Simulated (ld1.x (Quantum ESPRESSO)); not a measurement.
## Cr (Z = 24): TM pseudisation with PBEsol, scalar-relativistic reference atom.

- Element: Cr (Z = 24)
- Generator: ld1.x (Quantum ESPRESSO) 7.5
- Type: norm-conserving Troullier–Martins (Kleinman–Bylander form)
- Functional: PBEsol
- Relativity: scalar-relativistic
- Frozen core: [Ar]
- Valence charge: 6
- Reference configuration: 3d5 4s1 4p0
- Partial waves: 4s (bound): rc 2.70 bohr; 3d (bound): rc 1.95 bohr; 4p (bound, empty): rc 3.80 bohr
- Local potential: the p channel
- Core correction: none

All-electron outer shells of the reference configuration (PBEsol, scalar-relativistic, ld1.x):

```tsv
shell	level (eV)	outermost node (bohr)	outermost maximum (bohr)
3s	-73.77	0.36	0.78
3p	-45.34	0.33	0.80
4s	-4.02	1.12	2.74
3d	-2.93	–	0.84
4p	-0.95	1.25	3.89
```

Does the generator finish with these settings?

Yes, a potential is produced and its reference levels are reproduced.

Estimate the cutoffs (Ry, on a coarse ladder) from which the occupation-weighted sum of valence levels, in a spherical-Bessel basis at the reference potential, stays within 10 and 1 mRy of its value at 400 Ry.

70 Ry and 80 Ry.

Does the potential have ghost states?

Ghost state, extra bound levels that the all-electron valence spectrum of the same l lacks: s at -35.3 eV. A true bound ghost makes a file unfit for plane-wave use.

Which valence shell sets the plane-wave cutoff?

3d: its level needs 70 Ry to come within 1 mRy, against 12 Ry for 4s.

Tests: 3d5 4s0 4p0; 3d4 4s0 4p0; 3d3 4s0 4p0; 3d2 4s0 4p0; 3d5 4s0.5 4p0; 3d6 4s0 4p0; 3d4 4s2 4p0. Which has the largest error in its energy relative to the reference configuration, and how large is it?

3d2 4s0 4p0, with -1309 meV (all-electron minus pseudo) on +101.91 eV.

Timing: the run behind this needed 2.5 s of wall time on one thread (processor not recorded).
